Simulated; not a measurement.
Sr+, configuration [Ar] 3d10 4s1 4p6 5s1 5p1 (not the ground configuration). Calculated with a radial shooting solver on a logarithmic mesh with Libxc functionals: Dirac Kohn-Sham, HCTH/407, spin-unpolarised, spherical densities, point nucleus; open shells fill j = l - 1/2 first.

Normalised radial functions P(r) = r R(r) (large component), r in bohr:

```
   r/bohr * 4p3/2, o 5p3/2 (the largest magnitude, 0.921, reaches the edge; | marks zero, & curves that meet)
 0.003693                             &
 0.004966                             &
 0.006676                             &
 0.008976                             &
  0.01197                             o*
   0.0161                             o*
  0.02164                             |o*
  0.02909                             |o *
  0.03912                             | o  *
  0.05259                             | o   *
  0.07071                             |  o    *
  0.09431                             |  o    *
   0.1268                             | o    *
   0.1705                             o *
   0.2292                       *   o |
   0.3081                 *       o   |
   0.4143                *        o   |
    0.557                         *  o|
   0.7429                             |   o     *
   0.9988                             |      o               *
    1.343                             |      o                   *
    1.805                             o                    *
    2.427                     o       |          *
    3.263              o              |   *
    4.388              o              |*
    5.852                  o          *
    7.868                        o    *
    10.58                            o*
    14.22                             &
```

4p3/2: eigenvalue -35.806 eV, 2 radial nodes at r = 0.182, 0.614 bohr, <r> = 1.50 bohr, 90 % of the charge inside 2.23 bohr. 5p3/2 (empty): eigenvalue -7.033 eV, 3 radial nodes at r = 0.182, 0.599, 1.83 bohr, <r> = 4.41 bohr, 90 % of the charge inside 6.46 bohr.

Time and hardware: the run behind this took 0.18 s of wall time on one thread (processor not recorded).
